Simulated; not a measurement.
Program: an electronic-structure code. Geometries: PBE0-D4/def2-TZVP. ΔE: electronic, gas phase. CBS: MP2 limit from def2 TZ/QZ plus the TZ coupled-cluster correction, frozen cores. DFT in def2-TZVPP. def2 core potentials past Kr. For Sn outer-core shells are correlated without core-valence functions, which leaves a few kJ/mol of doubt a bond. Each species was taken in one conformer, which may not be the lowest.

Reaction (redistribution): `C[SiH](Cl)[SnH3]` + `NC(F)[SiH2]O` → `N[CH](F)[SnH3]` + `C[SiH](Cl)[SiH2]O`

`C[SiH](Cl)[SnH3]`:

Z-matrix (Å, degrees):
```
C
Si 1 1.864
H 1 1.094 2 110.0
H 1 1.092 2 110.4 3 119.7
H 1 1.092 2 110.9 3 -120.0
Cl 2 2.072 1 108.8 3 -178.0
Sn 2 2.566 1 113.0 3 62.4
H 2 1.487 1 110.2 3 -61.7
H 7 1.708 2 110.2 1 58.4
H 7 1.711 2 110.7 1 -61.0
H 7 1.706 2 110.9 1 178.7
```

`NC(F)[SiH2]O`:

Z-matrix (Å, degrees):
```
C
F 1 1.431
Si 1 1.895 2 105.4
N 1 1.400 2 112.9 3 -123.2
H 1 1.094 2 105.0 3 117.8
O 3 1.645 1 106.8 2 164.0
H 3 1.486 1 109.9 2 43.2
H 3 1.491 1 107.7 2 -75.5
H 4 1.011 1 114.1 2 -63.6
H 4 1.010 1 113.8 2 64.5
H 6 0.957 3 118.4 1 -171.3
```

`N[CH](F)[SnH3]`:

```xyz
10

N    -1.121    0.188   -1.099
C    -0.434    0.687    0.017
F    -1.255    0.810    1.166
Sn    1.246   -0.597    0.534
H    -1.878    0.786   -1.407
H    -1.459   -0.757   -0.981
H    -0.088    1.702   -0.196
H     1.742   -0.304    2.138
H     2.541   -0.306   -0.538
H     0.706   -2.210    0.365
```

`C[SiH](Cl)[SiH2]O`:

```xyz
12

C    -1.544   -0.085    1.161
Si    0.017   -0.810    0.448
Cl    1.579   -0.441    1.783
Si    0.773    0.225   -1.519
O     1.433    1.683   -1.110
H    -1.757   -0.516    2.142
H    -1.456    0.998    1.268
H    -2.388   -0.298    0.499
H    -0.099   -2.289    0.335
H     1.759   -0.666   -2.195
H    -0.330    0.520   -2.470
H     2.010    1.679   -0.342
```

```
          level  ΔE (eV)
            PBE     0.44
         r2SCAN     0.48
CCSD/def2-TZVPP     0.49
  MP2/CBS(def2)     0.54
```

What does CCSD(T)/CBS give? (Estimate.)

The program gave: +0.50 eV. The listed levels differ from it by -0.06, -0.02, -0.01, 0.04 eV.

Largest T1 diagnostic among the species: 0.013.

In def2-TZVPP, CCSD(T) changes the Hartree–Fock value by −0.10 eV (the triples alone add −0.02 eV) and MP2 changes it by −0.06 eV. From PBE to PBE0 (25 % exact exchange), in def2-TZVPP and without D4, ΔE moves by +0.04 eV.

CCSD(T)/CBS has its own doubt, a few kJ/mol and more with outer-core shells, so smaller differences from it don't rank the levels.

Wall times of runs on species here (10 to 12 atoms): PBE0-D4/def2-TZVPP single point (4 runs), 2.3 to 4.7 s each; PBE0-D4/def2-TZVP relaxation (4 runs), 28 to 60 s each; PBE0-D4/def2-TZVP vibrational analysis, 3.2 min; CCSD(T)/def2-TZVPP single point (4 runs), 2.4 to 4.7 min each. They ran on 4 threads of Arm Neoverse V1 or Arm Neoverse V2. The hosts were shared, so the times are rough. The program was a development build.
